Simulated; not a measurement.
```yaml
crystal:
  periodic: [false, false, false]
  atoms:
    - {symbol: K, position_ang: [-0.998777, -1.797399, -3.284064]}
    - {symbol: F, position_ang: [-1.897287, -2.261428, -1.058391]}
    - {symbol: K, position_ang: [0.312600, -3.208861, -0.143769]}
    - {symbol: F, position_ang: [0.490658, -3.326290, 2.264783]}
    - {symbol: F, position_ang: [1.212582, -2.317472, -2.391253]}
    - {symbol: K, position_ang: [-1.600946, -0.014336, -0.164797]}
    - {symbol: F, position_ang: [0.853219, -0.405302, 0.615573]}
    - {symbol: K, position_ang: [0.802024, -1.161719, 3.082369]}
    - {symbol: K, position_ang: [1.850925, -0.010712, -1.761255]}
    - {symbol: F, position_ang: [1.857055, 2.462387, -1.060906]}
    - {symbol: K, position_ang: [1.305784, 2.002552, 1.289036]}
    - {symbol: F, position_ang: [0.038757, 1.267682, 3.427279]}
    - {symbol: F, position_ang: [-0.685542, 0.629965, -2.512017]}
    - {symbol: K, position_ang: [-0.388204, 2.994405, -1.828779]}
    - {symbol: F, position_ang: [-1.275536, 2.578530, 0.578495]}
    - {symbol: K, position_ang: [-1.877324, 2.567997, 2.947706]}
basis:
  gaussian: {orbitals: def2-TZVP}
magnetization: {spin_polarized: true, initial_magnetization: 2}
hamiltonian: {xc: pbe0, dispersion: d4}
scf: {omitted_lower_state_checks: [starts]}
output: {orbitals: {seedname: orbitals}}
```

```sh
$ dft run in.yaml --threads 4 --pin off --events-out ev --progress --plain --max-ram 6963MiB
```

Problem. Does this run fit into the memory that it is given?

Solution. No. It has 512 basis functions, and the program plans for 13 GiB where 7 GiB are given.

Time and hardware: the PBE0-D4/def2-TZVP single point behind this (16 atoms in its input) lasted 9 s of wall time on 4 threads of Intel Xeon Platinum 8581C. The host was shared with other jobs. The program was a development build.
